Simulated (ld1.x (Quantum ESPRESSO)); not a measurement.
# Building the ultrasoft potential for Pt (PBE, fully relativistic).

ld1.x (Quantum ESPRESSO) 7.5 was run on this input:

```
&input
   title='Pt', zed=78., rel=2, dft='PBE', iswitch=3,
   config='[Xe] 4f14 5d8.5 6s0 6p0', rel_dist='average',
   nld=5, rlderiv=3.20, eminld=-3.0, emaxld=5.0, deld=0.02
 /
 &inputp
   pseudotype=3, tm=.true., lloc=-1, rcloc=1.75,
   nlcc=.true., new_core_ps=.true., rcore=1.50,
   which_augfun='PSQ', rmatch_augfun=1.20,
   file_pseudopw='Pt.UPF', file_wfcaegen='ae.wfc', file_wfcncgen='nc.wfc', file_beta='beta', file_chi='chi', file_wfcusgen='us.wfc'
 /
6
6S  1  0   0.00   0.00  1.70  2.20  0.0
6S  1  0   0.00   1.70  1.70  2.20  0.0
6P  2  1   0.00   0.00  2.10  2.95  0.0
6P  2  1   0.00   0.85  2.10  2.95  0.0
5D  3  2   8.50   0.00  1.80  2.25  0.0
5D  3  2   0.00  -0.50  1.80  2.25  0.0
 &test
   configts(1)='5d8.5 6s0 6p0'
 /
```

Command:

```bash
ld1.x < Pt.in > Pt.out
```

Resulting log (shortened: banner, matrices, multipoles, cross overlaps and the repeated all-electron block are left out):

```
[... start of the log left out ...]

       r > 1.50 : true rho core
      Core charge pseudized with two Bessel functions
      Integrated core pseudo-charge :  13.38

     Fully relativistic calculation: |psi|^2

     Wfc 6S LC norm =  0.99992411 SC norm =  0.00007459 missing  0.00000131

     Wfc 6P LC norm =  0.99995169 SC norm =  0.00004802 missing  0.00000030

     Wfc 6P LC norm =  0.99995937 SC norm =  0.00003713 missing  0.00000349

     Wfc 5D LC norm =  0.99978900 SC norm =  0.00021097 missing  0.00000003

     Wfc 5D LC norm =  0.99980425 SC norm =  0.00019534 missing  0.00000041
      Wfc-us  6S rcutus= 2.211  Estimated cut-off energy=     9.02 Ry
      Wfc-us  6S rcutus= 2.211  Estimated cut-off energy=    14.20 Ry
      Wfc-us  6P rcutus= 2.984  Estimated cut-off energy=     8.58 Ry
      Wfc-us  6P rcutus= 2.984  Estimated cut-off energy=     8.39 Ry
      Wfc-us  6P rcutus= 2.984  Estimated cut-off energy=    13.99 Ry
      Wfc-us  6P rcutus= 2.984  Estimated cut-off energy=    12.31 Ry
      Wfc-us  5D rcutus= 2.267  Estimated cut-off energy=    23.13 Ry
      Wfc-us  5D rcutus= 2.267  Estimated cut-off energy=    23.02 Ry
      Wfc-us  5D rcutus= 2.267  Estimated cut-off energy=    37.32 Ry
      Wfc-us  5D rcutus= 2.267  Estimated cut-off energy=    35.06 Ry

     Q pseudized with Bessel functions
     Expected ecutrho=     352.8889 due to l1=  2   l2=  2

 %%%%%%%%%%%%%%%%%%%%%%%%%%%%%%%%%%%%%%%%%%%%%%%%%%%%%%%%%%%%%%%%%%%%%%%%%%%%%%
     Error in routine chargeps (1):
     negative rho
 %%%%%%%%%%%%%%%%%%%%%%%%%%%%%%%%%%%%%%%%%%%%%%%%%%%%%%%%%%%%%%%%%%%%%%%%%%%%%%

     stopping ...
```

The run stopped because the spherical valence density built from the smooth waves and the augmentation charge turned negative at some radius.

The run took about 0.2 s on one core of a shared server CPU.
